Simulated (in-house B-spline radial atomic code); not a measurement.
Ionisation energies with and without relativity, with size and susceptibility from the Dirac run. Dirac energy differences include first-order Breit, QED and recoil terms. NIST's values go from ground level to ground level; the uncertainty of those that are theory runs from under 0.1 % in few-electron ions to several per cent in heavy many-electron ones. Computed with a B-spline radial code for spherical atoms: non-relativistic Hartree-Fock and Dirac-Hartree-Fock, averages of the configuration (point nuclei without relativity, finite nuclei with it).

For ions that NIST doesn't list, the configuration is carried over from the isoelectronic series.

```
 ion      configuration  configuration after  ionisation non-relativistic (eV)  ionisation Dirac Breit and QED (eV)  tabulated value (eV)    tabulated kind  radius at density 0.001 (bohr)  diamagnetic susceptibility (10⁻⁶ cm³/mol)
Zn5+           [Ar] 3d7             [Ar] 3d6                            110.37                               109.77                   108    semi-empirical                           2.208                                     -7.369
Cd5+           [Kr] 4d7             [Kr] 4d6                             89.14                                88.20                    87  tabulated theory                           2.691                                     -16.12
Hg5+      [Xe] 4f14 5d7        [Xe] 4f14 5d6                             81.44                                79.61                  76.6          measured                           2.913                                     -24.27
Cn5+  [Rn] 5f14 6d5 7s2    [Rn] 5f14 6d5 7s1                                 -                                65.57                     -                 -                           3.419                                    -38.696
```

Run times: 15 timed runs behind this needed 0.05 to 2.1 s of wall time each (median 1.1 s), on one thread (processor not recorded).
